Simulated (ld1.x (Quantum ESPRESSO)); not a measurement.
## PBEsol ultrasoft dataset for Er (Z = 68), scalar-relativistic all-electron reference.

The input file (ld1.x (Quantum ESPRESSO) 7.5):

```
&input
   title='Er', zed=68., rel=1, dft='PBESOL', iswitch=3,
   config='[Xe] 4f12 5d0.5 6s1.5 6p0',
   nld=4, rlderiv=3.95, eminld=-6.0, emaxld=5.0, deld=0.02
 /
 &inputp
   pseudotype=3, tm=.true., lloc=-1, rcloc=1.80,
   nlcc=.true., new_core_ps=.true., rcore=0.45,
   which_augfun='PSQ', rmatch_augfun=0.75,
   file_pseudopw='Er.UPF', file_wfcaegen='ae.wfc', file_wfcncgen='nc.wfc', file_beta='beta', file_chi='chi', file_wfcusgen='us.wfc'
 /
8
5S  1  0   2.00   0.00  1.70  2.05  0.0
6S  2  0   1.50   0.00  1.70  2.05  0.0
5P  2  1   6.00   0.00  2.00  2.20  0.0
6P  3  1   0.00   0.00  2.00  2.20  0.0
5D  3  2   0.50   0.00  2.85  3.65  0.0
5D  3  2   0.00   1.05  2.85  3.65  0.0
4F  4  3  12.00   0.00  0.70  0.75  0.0
4F  4  3   0.00   2.15  0.70  0.75  0.0
 &test
   configts(1)='4f12 5s2 5p6 5d0.5 6s1.5 6p0'
 /
```

Command:

```bash
ld1.x < Er.in > Er.out
```

Output (shortened: banner, matrices, multipoles, cross overlaps and the repeated all-electron block are left out):

```
[... start of the log left out ...]
     s(5P/5P) =  1.000000  <r> =   1.4994  <r2> =    2.5696  r(max) =   1.2751
     s(4D/4D) =  1.000000  <r> =   0.5838  <r2> =    0.3960  r(max) =   0.5120
     s(4F/4F) =  1.000001  <r> =   0.8344  <r2> =    0.9854  r(max) =   0.5120
     s(5D/5D) =  1.000000  <r> =   3.8453  <r2> =   19.7644  r(max) =   2.1554
     s(6S/6S) =  1.000000  <r> =   4.0480  <r2> =   18.7336  r(max) =   3.3804
     s(6P/6P) =  1.000000  <r> =   5.9949  <r2> =   41.9074  r(max) =   4.7970

     ------------------------ End of All-electron run ------------------------

     --------------------- Generating US pseudopotential ---------------------

      Generating local potential from pseudized AE potential:
      Matching radius rcloc =   1.8000

      Local pseudo, rcloc= 1.787 Estimated cut-off energy=     7.84 Ry

      Computing core charge for nlcc:

       r > 0.45 : true rho core
      Core charge pseudized with two Bessel functions
      Integrated core pseudo-charge :  21.07
      Wfc-us  5S rcutus= 2.025  Estimated cut-off energy=    13.42 Ry
      Wfc-us  6S rcutus= 2.025  Estimated cut-off energy=    27.00 Ry
      Wfc-us  5P rcutus= 2.183  Estimated cut-off energy=    17.60 Ry
      Wfc-us  6P rcutus= 2.183  Estimated cut-off energy=    31.32 Ry
      Wfc-us  5D rcutus= 3.690  Estimated cut-off energy=     8.32 Ry
      Wfc-us  5D rcutus= 3.690  Estimated cut-off energy=     7.46 Ry
      Wfc-us  4F rcutus= 0.745  Estimated cut-off energy=   279.95 Ry
      Wfc-us  4F rcutus= 0.745  Estimated cut-off energy=   290.21 Ry

 %%%%%%%%%%%%%%%%%%%%%%%%%%%%%%%%%%%%%%%%%%%%%%%%%%%%%%%%%%%%%%%%%%%%%%%%%%%%%%
     Error in routine find_q (1):
     problem finding q
 %%%%%%%%%%%%%%%%%%%%%%%%%%%%%%%%%%%%%%%%%%%%%%%%%%%%%%%%%%%%%%%%%%%%%%%%%%%%%%

     stopping ...
```

The run stopped because no Bessel wave vectors were found that match the logarithmic derivative at the chosen radius.

The run took about 0.23 s on one core of a shared server CPU.
